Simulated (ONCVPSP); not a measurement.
## Building the ONCV potential for lawrencium (PW91, non-relativistic).

- Element: lawrencium (Lr)
- Generator: ONCVPSP 4.0.1
- Type: optimised norm-conserving Vanderbilt (ONCV)
- Functional: PW91
- Relativity: non-relativistic
- Frozen core: [Xe] 4f14 5d10
- Valence charge: 25
- Reference configuration: 5f13.5 6s2 6p6 6d0.5 7s2 7p1
- Partial waves: 6s+7s: rc 2.65 bohr, ncon 4, nbas 8, qcut 5.1 1/bohr, 3 projectors, debl 2.9 Ha; 6p+7p: rc 2.95 bohr, ncon 4, nbas 8, qcut 5.5 1/bohr, 3 projectors, debl 3.5 Ha; 6d: rc 2.20 bohr, ncon 5, nbas 9, qcut 3.9 1/bohr, 3 projectors, debl 0.4 Ha; 5f: rc 1.05 bohr, ncon 3, nbas 8, qcut 17.8 1/bohr, 2 projectors, debl 3.8 Ha
- Local potential: polynomial inside 1.05 bohr (lpopt 5, dvloc0 3 Ha)
- Core correction: Teter function, fcfact 4.5, rcfact 1.25

All-electron outer shells of the reference configuration (PW91, non-relativistic, ld1.x):

| shell | level (eV) | outermost node (bohr) | outermost maximum (bohr) |
| --- | --- | --- | --- |
| 5p | -285.46 | 0.37 | 0.62 |
| 5d | -169.33 | 0.36 | 0.65 |
| 6s | -49.90 | 0.74 | 1.29 |
| 6p | -31.66 | 0.77 | 1.41 |
| 5f | -29.22 | 0.34 | 0.73 |
| 6d | -6.29 | 0.86 | 1.85 |
| 7s | -5.21 | 1.70 | 3.41 |
| 7p | -2.36 | 1.93 | 4.22 |

What the tests gave:

* Cutoffs needed: 106 Ha and 120 Ha (the cutoffs (Ha) at which the residual kinetic energy of the hardest occupied pseudo-wave falls to 1 and 0.1 mHa per electron)
* Ghost test: ghosts flagged at negative energy: s at -138.9 eV; GHOST(+) flagged for p at 48.8 eV, d at 161.6 eV; a true bound ghost makes a file unfit for plane-wave use
* Largest excitation error: +29 meV (all-electron minus pseudo) for 5f14 6s2 6p6 6d0.5 7s1.5 7p1, out of 4 test configurations
* rms error of d²Exc/dni dnj: 3.14 mHa without and 1.71 mHa with the model core

Generation and tests took about 8.9 s on one core of a shared server CPU.
